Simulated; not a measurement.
**Match the barriers**

Saddle point of CH9BOSi, singlet (CH₅BO ([BH2][O][CH3]) + SiH₄ → BSiH₅ ([BH2][SiH3]) + CH₄O ([CH3][OH]) (still joined by a long B–O bond); bonds formed: B1–Si7, O2–H6; bonds broken: H6–Si7; bonds weakened to dative contacts: B1–O2), PBE0-D4/def2-TZVP structure:

```
13
angstrom
B -0.7783 -0.1180 0.6131
O 0.5241 0.6439 1.0273
C 0.7917 1.8142 0.2737
H -1.2404 -0.7169 1.5417
H -1.5042 0.5211 -0.0995
H 0.5536 -0.3560 0.2995
Si -0.2223 -1.7315 -0.7368
H 1.7456 2.2233 0.6088
H -0.0049 2.5446 0.4348
H 0.8491 1.5928 -0.7980
H 0.6529 -2.8264 -0.2325
H -1.6166 -2.2363 -0.8330
H 0.2496 -1.3548 -2.0991
```

Program: an electronic-structure code. Basis: def2-TZVPP, with def2-QZVPP for the basis limit. Cores are frozen in the correlated methods. B3LYP uses VWN-RPA correlation. Extrapolation: Hartree–Fock as exp(−7.88 √X), correlation as X^−2.97. Four methods, as single points on the PBE0-D4 structures, gave these electronic barriers from the start structure: 29.02, 46.94, 49.26, 71.15 kcal/mol.

(1) The methods were, in alphabetical order, B3LYP-D4, HF, MP2, SPW92. Which gave which? (Judge from chemistry; the calculation decides.)

No T1 diagnostic of these runs exceeds 0.014.

Answers

(1) The calculation gives: SPW92 29.02; MP2 46.94; B3LYP-D4 49.26; HF 71.15 kcal/mol. For comparison, CCSD(T) at an estimated basis limit (MP2 extrapolated from triple and quadruple zeta, plus CCSD(T) − MP2 in triple zeta) gives 48.55 kcal/mol.

Labels in which every atom is bracketed show which atoms are joined, not bond orders.

For scale, one of the runs: CCSD(T)/def2-TZVPP, 261 basis functions, launched by `dft run in.yaml --threads 4 --pin off --events-out ev --progress --plain --max-ram 9574MiB`. Hardware: 4 CPU threads of an Arm Neoverse V1, shared host. Wall time 2 min; peak host memory 6.2 GiB.
